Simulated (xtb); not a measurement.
xtb input (GFN1-xTB):

```bash
xtb mol.xyz --gfn 1 --sp --chrg 0 --uhf 0
```
mol.xyz:
```
20

C      2.53879028     0.08532159    -0.51387535
C      1.10103950     0.49694539    -0.82097064
C      0.03317775    -0.19975854     0.03305674
C      0.18049102     0.14229464     1.51662993
C     -1.36727683     0.14111982    -0.49383678
C     -2.50614593    -0.64194228     0.15474620
H      2.84119904     0.37438481     0.49355764
H      3.23601578     0.55433410    -1.21057928
H      2.66236686    -0.99735857    -0.59968732
H      0.99614118     1.58129610    -0.70106427
H      0.89052989     0.28701218    -1.87414928
H      0.17424241    -1.28299074    -0.08080948
H      1.16464657    -0.13131310     1.89750383
H     -0.55777406    -0.37961243     2.12578175
H      0.04679934     1.21651343     1.67632338
H     -1.38287680    -0.04071575    -1.57284742
H     -1.54060523     1.21560584    -0.36486114
H     -2.34187653    -1.71875627     0.06354107
H     -2.60930702    -0.41134487     1.21593066
H     -3.45995611    -0.41093844    -0.32314069
```

End of the output:

```
         :::::::::::::::::::::::::::::::::::::::::::::::::::::
         ::                     SUMMARY                     ::
         :::::::::::::::::::::::::::::::::::::::::::::::::::::
         :: total energy             -20.261804862242 Eh    ::
         :: gradient norm              0.019565471272 Eh/a0 ::
         :: HOMO-LUMO gap              8.788532606783 eV    ::
         ::.................................................::
         :: SCC energy               -20.542773362903 Eh    ::
         :: -> electrostatic           0.000299543307 Eh    ::
         :: repulsion energy           0.288396131157 Eh    ::
         :: dispersion energy         -0.007427630496 Eh    ::
         :: halogen bond corr.         0.000000000000 Eh    ::
         :: add. restraining           0.000000000000 Eh    ::
         :: total charge               0.000000000000 e     ::
         :::::::::::::::::::::::::::::::::::::::::::::::::::::

           -------------------------------------------------
          |                Property Printout                |
           -------------------------------------------------

    * Orbital Energies and Occupations

         #    Occupation            Energy/Eh            Energy/eV
      -------------------------------------------------------------
         1        2.0000           -0.6597800             -17.9535
       ...           ...                  ...                  ...
         7        2.0000           -0.5588081             -15.2059
         8        2.0000           -0.5524851             -15.0339
         9        2.0000           -0.5391159             -14.6701
        10        2.0000           -0.5292069             -14.4005
        11        2.0000           -0.5165313             -14.0555
        12        2.0000           -0.5123100             -13.9407
        13        2.0000           -0.5025727             -13.6757
        14        2.0000           -0.4938232             -13.4376
        15        2.0000           -0.4876367             -13.2693
        16        2.0000           -0.4756795             -12.9439
        17        2.0000           -0.4624233             -12.5832
        18        2.0000           -0.4614370             -12.5563
        19        2.0000           -0.4592829             -12.4977 (HOMO)
        20                         -0.1363103              -3.7092 (LUMO)
        21                         -0.1258585              -3.4248
        22                         -0.1221371              -3.3235
        23                         -0.1105041              -3.0070
        24                         -0.0934349              -2.5425
        25                         -0.0866492              -2.3578
        26                         -0.0754871              -2.0541
        27                         -0.0659463              -1.7945
        28                         -0.0583458              -1.5877
        29                         -0.0548190              -1.4917
        30                         -0.0432280              -1.1763
       ...                                ...                  ...
        52                          0.4942819              13.4501
      -------------------------------------------------------------
                  HL-Gap            0.3229726 Eh            8.7885 eV
             Fermi-level           -0.2977966 Eh           -8.1035 eV

  Mulliken/CM5 charges         n(s)   n(p)   n(d)
     1C    -0.08404 -0.23532   1.006  3.078  0.000
     2C    -0.04601 -0.15700   1.031  3.015  0.000
     3C    -0.00739 -0.08042   1.054  2.953  0.000
     4C    -0.09291 -0.24255   1.010  3.083  0.000
     5C    -0.04601 -0.15700   1.031  3.015  0.000
     6C    -0.08404 -0.23532   1.006  3.078  0.000
     7H     0.02752  0.07954   0.972  0.000  0.000
     8H     0.02876  0.07980   0.971  0.000  0.000
     9H     0.02670  0.07822   0.973  0.000  0.000
    10H     0.02202  0.07746   0.978  0.000  0.000
    11H     0.02325  0.07869   0.977  0.000  0.000
    12H     0.01840  0.07740   0.982  0.000  0.000
    13H     0.02948  0.08203   0.971  0.000  0.000
    14H     0.02948  0.08203   0.971  0.000  0.000
    15H     0.02654  0.07875   0.973  0.000  0.000
    16H     0.02325  0.07869   0.977  0.000  0.000
    17H     0.02202  0.07746   0.978  0.000  0.000
    18H     0.02670  0.07822   0.973  0.000  0.000
    19H     0.02752  0.07954   0.972  0.000  0.000
    20H     0.02876  0.07980   0.971  0.000  0.000

Wiberg/Mayer (AO) data.
largest (>0.10) Wiberg bond orders for each atom

 ---------------------------------------------------------------------------
     #   Z sym  total        # sym  WBO       # sym  WBO       # sym  WBO
 ---------------------------------------------------------------------------
     1   6 C    3.997 --     2 C    1.017     9 H    0.987     8 H    0.986
                             7 H    0.985
     2   6 C    3.997 --     1 C    1.017     3 C    0.995    10 H    0.979
                            11 H    0.978
     3   6 C    3.995 --     4 C    1.009     2 C    0.995     5 C    0.995
                            12 H    0.973
     4   6 C    3.997 --     3 C    1.009    15 H    0.987    14 H    0.983
                            13 H    0.983
     5   6 C    3.997 --     6 C    1.017     3 C    0.995    17 H    0.979
                            16 H    0.978
     6   6 C    3.997 --     5 C    1.017    18 H    0.987    20 H    0.986
                            19 H    0.985
     7   1 H    1.007 --     1 C    0.985
     8   1 H    1.005 --     1 C    0.986
     9   1 H    1.004 --     1 C    0.987
    10   1 H    1.005 --     2 C    0.979
    11   1 H    1.008 --     2 C    0.978
    12   1 H    1.006 --     3 C    0.973
    13   1 H    1.006 --     4 C    0.983
    14   1 H    1.006 --     4 C    0.983
    15   1 H    1.003 --     4 C    0.987
    16   1 H    1.008 --     5 C    0.978
    17   1 H    1.005 --     5 C    0.979
    18   1 H    1.004 --     6 C    0.987
    19   1 H    1.007 --     6 C    0.985
    20   1 H    1.005 --     6 C    0.986
 ---------------------------------------------------------------------------

Topologies differ in total number of bonds
Writing topology from bond orders to xtbtopo.mol

 dipole moment from electron density (au)
     X       Y       Z
  -0.0030  -0.0056  -0.0289  total (Debye):    0.075

           -------------------------------------------------
          | TOTAL ENERGY              -20.261804862242 Eh   |
          | GRADIENT NORM               0.019565471272 Eh/α |
          | HOMO-LUMO GAP               8.788532606783 eV   |
Note: The following floating-point exceptions are signalling: IEEE_DENORMAL
normal termination of xtb
           -------------------------------------------------

------------------------------------------------------------------------
------------------------------------------------------------------------
 total:
 SCF:
```
